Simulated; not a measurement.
Gas-phase electronic energies from the program, PBE0-D4/def2-TZVP geometries. CBS: MP2 limit from def2 TZ/QZ plus the TZ coupled-cluster correction, frozen cores. Elements past krypton have def2 core potentials. For Cd, W outer-core shells are correlated without core-valence functions, which leaves a few kJ/mol of doubt a bond. Each species was taken in one conformer, which may not be the lowest.

Reaction (redistribution): `[NH2][Cd][OH]` + `[CH3][W]([CH3])(=[O])=[O]` → `[CH3][Cd][OH]` + `[CH3][W]([NH2])(=[O])=[O]`

`[NH2][Cd][OH]`:

Cartesian coordinates in Å:
```
N 1.011 0.674 -1.067
Cd -0.195 0.042 0.398
O -1.307 -0.346 1.969
H 0.514 0.791 -1.943
H 1.759 0.015 -1.252
H -1.782 -1.176 1.894
```

`[CH3][W]([CH3])(=[O])=[O]`:

Z-matrix (Å, degrees):
```
C
W 1 2.109
H 1 1.096 2 109.4
H 1 1.095 2 109.5 3 119.9
H 1 1.093 2 112.2 3 -120.0
C 2 2.109 1 112.5 3 -59.5
O 2 1.701 1 108.5 3 60.6
O 2 1.701 1 108.6 3 -179.6
H 6 1.095 2 109.4 1 -59.7
H 6 1.093 2 112.2 1 -179.7
H 6 1.095 2 109.5 1 60.2
```

`[CH3][Cd][OH]`:

```xyz
7

C    -0.355   -0.619   -1.163
Cd    0.298    0.257    0.614
O     1.018    1.016    2.289
H     0.263   -0.282   -1.995
H    -1.391   -0.341   -1.356
H    -0.289   -1.705   -1.088
H     0.455    1.675    2.699
```

`[CH3][W]([NH2])(=[O])=[O]`:

Z-matrix (Å, degrees):
```
C
W 1 2.117
H 1 1.093 2 110.4
H 1 1.093 2 109.8 3 119.6
H 1 1.093 2 110.4 3 -120.8
N 2 1.938 1 108.1 3 60.2
O 2 1.708 1 105.6 3 -179.6
O 2 1.708 1 105.6 3 -60.0
H 6 1.010 2 123.5 1 99.3
H 6 1.010 2 123.5 1 -99.4
```

```
                    species  MP2/def2-TZVPP energy (Eh)
            `[NH2][Cd][OH]`                  -299.16260
`[CH3][W]([CH3])(=[O])=[O]`                  -296.87041
            `[CH3][Cd][OH]`                  -283.11846
`[CH3][W]([NH2])(=[O])=[O]`                  -312.95408
```

Work out ΔE.

ΔE = (-283.11846) + (-312.95408) − (-299.16260) − (-296.87041) = -0.03953 Eh = -103.8 kJ/mol. CCSD(T)/CBS gives -100.3 kJ/mol.

Largest T1 diagnostic among the species: 0.023, so the coupled-cluster value is less sure than usual.

From BLYP to BHLYP (50 % exact exchange), in def2-TZVPP and without D4, ΔE moves by −5.1 kJ/mol. At CCSD(T), def2-SVP lies −7.1 kJ/mol from the extrapolated value and def2-TZVPP −1.5 kJ/mol. Leaving LDA and LC-ωPBE aside and taking each functional with its dispersion term where it has one, the values, not all of them listed here, spread over 7.7 kJ/mol, from CAM-B3LYP-D4 to B97M-V. LDA lies −6.7 kJ/mol from PBE without D4.

Wall times of runs on species here (6 to 11 atoms): LC-wPBE/def2-TZVPP single point (4 runs), 1.2 to 3.3 s each on 2 to 4 threads; CAM-B3LYP-D4/def2-TZVPP single point (4 runs), 1.4 to 4.1 s each on 2 to 4 threads; B3LYP-D4/def2-TZVPP single point (4 runs), 1.7 to 5.5 s each on 2 to 4 threads; CCSD(T)/def2-SVP single point (4 runs), 2.9 to 18 s each on 2 to 4 threads; PBE0-D4/def2-TZVP relaxation (4 runs), 10 to 48 s each on 2 to 4 threads; CCSD(T)/def2-TZVPP single point (4 runs), 5 s to 6.9 min each on 2 to 4 threads, plus one NVIDIA H100 GPU for one of the runs. They ran on various AMD EPYC and Arm Neoverse processors. The hosts and some GPUs were shared, and the program was a development build.
